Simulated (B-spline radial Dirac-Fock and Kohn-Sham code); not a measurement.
Electron momentum distribution of Fr⁵⁹⁺: Compton profiles

System: the Fr⁵⁹⁺ ion, [Ar] 3d10.

Model: the impulse approximation on Dirac-Fock orbitals of the configuration average with a finite nucleus. Program: a radial finite-basis atomic code. pz is in atomic units of momentum; subshell profiles are per electron, for a selection of subshells; open shells are spread over both j values by their weights.

| pz | J total | J 2s1/2 | J 3s1/2 | J 3p3/2 | J 3d5/2 |
| --- | --- | --- | --- | --- | --- |
| 0 | 0.7724 | 0.0288 | 0.0610 | 0.0390 | 0.0259 |
| 0.8 | 0.7708 | 0.0288 | 0.0603 | 0.0390 | 0.0259 |
| 1 | 0.7699 | 0.0287 | 0.0599 | 0.0390 | 0.0259 |
| 1.2 | 0.7688 | 0.0287 | 0.0595 | 0.0390 | 0.0259 |
| 1.4 | 0.7676 | 0.0286 | 0.0589 | 0.0390 | 0.0259 |
| 1.6 | 0.7661 | 0.0286 | 0.0583 | 0.0390 | 0.0259 |
| 1.8 | 0.7644 | 0.0285 | 0.0575 | 0.0389 | 0.0259 |
| 2 | 0.7626 | 0.0284 | 0.0567 | 0.0389 | 0.0259 |
| 2.5 | 0.7571 | 0.0282 | 0.0545 | 0.0388 | 0.0259 |
| 3 | 0.7503 | 0.0279 | 0.0518 | 0.0387 | 0.0259 |
| 4 | 0.7332 | 0.0273 | 0.0456 | 0.0381 | 0.0259 |
| 5 | 0.7114 | 0.0264 | 0.0388 | 0.0370 | 0.0258 |
| 7 | 0.6547 | 0.0243 | 0.0255 | 0.0329 | 0.0255 |
| 10 | 0.5474 | 0.0205 | 0.0116 | 0.0232 | 0.0238 |
| 15 | 0.3647 | 0.0136 | 0.00511 | 0.00836 | 0.0174 |
| 20 | 0.2316 | 0.00791 | 0.00485 | 0.00265 | 0.0101 |
| 30 | 0.1000 | 0.00210 | 0.00195 | 0.00178 | 0.00244 |
| 40 | 0.04915 | 0.000808 | 0.000417 | 0.00122 | 0.000549 |
| 60 | 0.01646 | 0.000680 | 0.000159 | 0.000293 | 3.77e-05 |
| 100 | 0.003802 | 0.000293 | 7.71e-05 | 1.92e-05 | < 1e-6 |

J(0) = 0.7724. The 3p3/2 subshell gives the largest part, 20 %.

Mean momentum ⟨p⟩ by subshell (a.u.): 1s1/2 100, 2s1/2 35.9, 2p1/2 46.7, 2p3/2 38.8, 3s1/2 18.4, 3p1/2 21.9, 3p3/2 19.6, 3d3/2 23.4, 3d5/2 22.7.

Values without a named source are computed, but for edge energies of neutral atoms, which are taken from tables.
